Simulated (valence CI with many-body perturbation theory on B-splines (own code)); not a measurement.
Results of a calculation; reference values are marked as such.
# Energy levels of Db²⁺

Level of theory: relativistic CI+MBPT: three valence electrons over a frozen Dirac-Fock core [Rn] 5f14, a basis of 9 s, 9 p, 10 d, 8 f, 5 g, 3 h, 1 i functions for each j, with the one-electron correlation potential Σ1, the two-electron term Σ2, the three-electron term Σ3, Breit, model QED; selected CI, second order for the rest, scaled by the run's own slope (own B-spline code, finite nucleus).

No measured levels were compared; by estimate terms of the open shell hold to 2 to 4 % of their energy, and close levels can change places; different configurations can be misplaced against each other by 1,000 to 8,000 cm⁻¹. Core correlation moves these levels by up to 11000 cm⁻¹, and in measured spectra 5 to 20 % of such shifts remained as error; rates that hang on mixing are uncertain with them.

Levels 1 to 45 of 65, with energies above the lowest level, 6d7s² ²D_3/2. "Leading %" is the weight of the configuration and term that name the level; weights of strongly mixed levels are sums over their largest components and can fall short. In the jj column 3d3/2^4 stands for four electrons in 3d with j = 3/2.

```
No.  Configuration  Term     J  E (cm⁻¹)  Leading %      g             Leading jj
  1          6d7s²    ²D   3/2       0.0         44  0.687      6d3/2^2 7s (47 %)
  2          6d²7s    ⁴F   3/2      4095         63  0.546      6d3/2^2 7s (42 %)
  3          6d²7s    ⁴F   5/2      4155         61  1.069      6d3/2^2 7s (74 %)
  4          6d7s²    ²D   5/2     10756         44  1.164      6d5/2 7s^2 (44 %)
  5          6d²7s    ⁴F   7/2     11282         94  1.232  6d3/2 6d5/2 7s (93 %)
  6          6d²7s    ⁴P   1/2     13765         73  2.278      6d3/2^2 7s (77 %)
  7            6d³    ⁴F   3/2     14601         49  0.716         6d3/2^3 (68 %)
  8          6d²7s    ⁴F   9/2     16409         81  1.293  6d3/2 6d5/2 7s (58 %)
  9          6d²7s    ²F   5/2     18505         54  1.012  6d3/2 6d5/2 7s (51 %)
 10          6d²7s    ⁴P   3/2     18543         93  1.690  6d3/2 6d5/2 7s (96 %)
 11          6d²7s    ²P   1/2     18884         40  1.122  6d3/2 6d5/2 7s (58 %)
 12            6d³    ⁴F   3/2     19631         37  0.933   6d3/2^2 6d5/2 (55 %)
 13          6d²7s    ⁴P   5/2     20387         50  1.314  6d3/2 6d5/2 7s (67 %)
 14            6d³    ⁴F   5/2     21291         79  1.086   6d3/2^2 6d5/2 (74 %)
 15          6d²7s    ²G   7/2     22082         53  0.949  6d3/2 6d5/2 7s (63 %)
 16            6d³    ²G   9/2     24250         31  1.153   6d3/2^2 6d5/2 (47 %)
 17            6d³    ⁴F   7/2     24729         47  1.157   6d3/2^2 6d5/2 (45 %)
 18          6d²7s    ²D   3/2     27669         51  1.092      6d5/2^2 7s (41 %)
 19            6d³    ⁴F   7/2     29539         38  1.135   6d3/2 6d5/2^2 (54 %)
 20          6d²7s    ²G   9/2     30327         45  1.173   6d3/2^2 6d5/2 (30 %)
 21          6d²7s    ²D   5/2     30381         44  1.277      6d5/2^2 7s (72 %)
 22            6d³    ⁴P   1/2     31109         88  2.462   6d3/2^2 6d5/2 (52 %)
 23            6d³    ²H   9/2     34006         58  1.080   6d3/2 6d5/2^2 (70 %)
 24            6d³    ⁴P   3/2     34130         49  1.442      6d5/2^2 7s (30 %)
 25            6d³    ⁴P   5/2     34934         87  1.547   6d3/2 6d5/2^2 (53 %)
 26            6d³    ²G   7/2     37269         52  0.933   6d3/2 6d5/2^2 (39 %)
 27            6d³    ²H  11/2     39403         99  1.091   6d3/2 6d5/2^2 (99 %)
 28            6d³    ²D   3/2     39432         57  0.953   6d3/2 6d5/2^2 (75 %)
 29         6d7s7p   ⁴F°   3/2     40949         69  0.535  6d3/2 7s 7p1/2 (90 %)
 30          7s²7p   ²P°   1/2     41810         46  0.559      7s^2 7p1/2 (46 %)
 31         6d7s7p   ⁴F°   5/2     42693         22  0.936  6d3/2 7s 7p1/2 (52 %)
 32          6d²7s    ²S   1/2     43376         56  1.659      6d5/2^2 7s (39 %)
 33            6d³    ²D   5/2     44283         76  1.194   6d3/2 6d5/2^2 (67 %)
 34            6d³    ²G   9/2     45673         59  1.100         6d5/2^3 (79 %)
 35            6d³    ²F   5/2     46078         68  0.955   6d3/2 6d5/2^2 (47 %)
 36            6d³    ²F   7/2     48103         80  1.134   6d3/2 6d5/2^2 (74 %)
 37         6d7s7p   ⁴D°   3/2     48471         39  1.168  6d3/2 7s 7p1/2 (66 %)
 38         6d7s7p   ⁴F°   5/2     49413         35  0.881   6d3/2^2 7p1/2 (44 %)
 39          6d²7s    ²P   1/2     49669         32  1.154      6d5/2^2 7s (47 %)
 40         6d7s7p   ⁴D°   1/2     54033         57  0.328  6d3/2 7s 7p1/2 (43 %)
 41            6d³    ²P   3/2     54567         41  1.192   6d3/2 6d5/2^2 (36 %)
 42         6d7s7p   ⁴P°   5/2     55022         33  1.371  6d5/2 7s 7p1/2 (88 %)
 43          6d²7p   ⁴F°   3/2     55983         18  0.868   6d3/2^2 7p1/2 (52 %)
 44         6d7s7p   ⁴F°   7/2     56884         39  1.216  6d5/2 7s 7p1/2 (65 %)
 45         6d7s7p   ²D°   3/2     57405         21  0.953  6d5/2 7s 7p1/2 (44 %)
```

Names give the largest LS component (configuration and term), which can be under half, so a name can repeat, a term be missing and a line seem to break the LS rules; names also repeat where a configuration has a term twice.

The ionisation energy to 6d² ³F2 of the next ion comes out as 24.646 eV (NIST: 23.1 ± 1.6 eV (theoretical)). All 65 levels together are meant to be complete up to 74232 cm⁻¹.

The run behind this took 3.9 min on one thread of Intel Xeon at 2.3 GHz. The host was shared, so the time is rough.
